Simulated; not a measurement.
A set of 12 reactions (group exchange), with CCSD(T)/CBS values in kJ/mol:

```json
{"reaction": "`[CH3][Ga]([NH2])[NH2]` + `CF` → `[CH3][Ga]([NH2])[CH2]F` + NH₃", "ΔE": "65.1"}
{"reaction": "`[F][Sb]([SiH3])[Cl]` + SiH₄ → `[F][Sb]([SiH3])[SiH3]` + HCl", "ΔE": "48.1"}
{"reaction": "`[OH][Zr]([Cl])([Cl])[Cl]` + `ClCI` → `[OH][Zr]([Cl])([Cl])[I]` + `ClCCl`", "ΔE": "25.3"}
{"reaction": "`CC([SeH])[TeH]` + `BN` → `NB[SeH]` + `CC[TeH]`", "ΔE": "-101.5"}
{"reaction": "`C[SiH2]NCF` + `[CH3][GaH2]` → `[CH3][GaH][CH2]F` + `C[SiH2]N`", "ΔE": "-10.1"}
{"reaction": "`[CH3][Al]([CH3])[OH]` + `C1CC1` → `CC1CC1` + `[CH3][AlH][OH]`", "ΔE": "36.6"}
{"reaction": "`[NH2][Al]([OH])[SiH3]` + `COC(N)O` → `COC(N)[SiH3]` + `[NH2][Al]([OH])[OH]`", "ΔE": "-128.9"}
{"reaction": "`[NH2][GeH]([OH])[CH2]F` + `F[SiH2][AlH2]` → `FC[SiH](F)[AlH2]` + `[NH2][GeH2][OH]`", "ΔE": "4.1"}
{"reaction": "`C[CH2][GeH2][Cl]` + `FBBr` → `CCB(F)Br` + `[Cl][GeH3]`", "ΔE": "-12.9"}
{"reaction": "`[OH][W]([F])(=[S])=[S]` + CH₄ → `[CH3][W]([F])(=[S])=[S]` + H₂O", "ΔE": "100.5"}
{"reaction": "`[OH][Ge]([OH])([OH])[SiH3]` + H₂S → `[OH][GeH]([OH])[OH]` + `[SiH3]S`", "ΔE": "-37.8"}
{"reaction": "`N=C(O)S` + `C=CF` → `C=C(F)C(=N)O` + H₂S", "ΔE": "-15.0"}
```

Isolated molecules relaxed with PBE0-D4/def2-TZVP; ΔE leaves out vibrations. CCSD(T)/CBS adds triple-zeta CCSD(T) − MP2 to the extrapolated MP2 energy (def2 sets, frozen cores). This one scheme is used for every species. DFT in def2-TZVPP. B3LYP here is the variant with VWN-RPA as its local correlation; programs differ in this. def2 core potentials past Kr. For Br, Ga, Ge, I, Sb, Se, Te, W, Zr outer-core shells are correlated without core-valence functions, which leaves a few kJ/mol of doubt a bond. Scalar relativity is left out up to krypton. One conformer a species, not always the lowest.

Task: Give the mean, mean absolute and largest difference (level minus CCSD(T)/CBS, kJ/mol) for: PBE-D4, r2SCAN-D4, B3LYP-D4, ωB97X-V, ωB97M-V, B2PLYP, PBE0, B3LYP, HF/def2-TZVPP, MP2/def2-TZVPP, CCSD(T)/def2-TZVPP, HF/def2-QZVPP, SCS-MP2/def2-QZVPP, HF/CBS(def2). (Best estimate.)

Result: the program gave:
```
             level  mean  mean absolute  largest
            PBE-D4   2.4            7.3     22.6
         r2SCAN-D4   1.5            6.0     19.7
          B3LYP-D4   2.5            4.4     15.7
           ωB97X-V   1.9            4.6     14.0
           ωB97M-V   0.4            3.3      9.4
            B2PLYP   1.7            3.7     15.4
              PBE0   0.7            6.8     23.0
             B3LYP   2.6            6.3     20.0
     HF/def2-TZVPP   1.2            9.6    -16.2
    MP2/def2-TZVPP  -0.7            3.6     -9.0
CCSD(T)/def2-TZVPP   0.2            2.5      6.2
     HF/def2-QZVPP   1.1            9.9     19.2
SCS-MP2/def2-QZVPP   0.3            3.9    -10.5
      HF/CBS(def2)   1.1            9.9     19.6
```

The largest T1 diagnostic in the set is 0.022, for `[CH3][W]([F])(=[S])=[S]` (customary mark 0.02).

CCSD(T)/CBS is a level of theory with its own doubt, and the functionals carry their triple-zeta basis error, so these figures describe this set and don't rank the functionals.

Wall times of runs on species here (2 to 14 atoms): PBE-D4/def2-TZVPP single point (47 runs), 0.2 to 5.5 s each on 2 to 4 threads; B3LYP-D4/def2-TZVPP single point (47 runs), 0.25 to 12 s each on 2 to 4 threads; wB97X-V/def2-TZVPP single point (47 runs), 0.45 to 19 s each on 2 to 4 threads; CCSD(T)/def2-QZVPP single point (10 runs), 0.95 to 24 s each on 2 to 4 threads, plus one NVIDIA H100 GPU for one of the runs; PBE0-D4/def2-TZVP relaxation (47 runs), 0.6 s to 1.9 min each on 2 to 4 threads, plus one NVIDIA H100 GPU for one of the runs; PBE0-D4/def2-TZVP vibrational analysis (40 runs), 0.8 s to 6 min each on 2 to 4 threads. They ran on various AMD EPYC, Arm Neoverse and Intel Xeon processors (where recorded). Some hosts and some GPUs were shared with other jobs. The program was a development build.
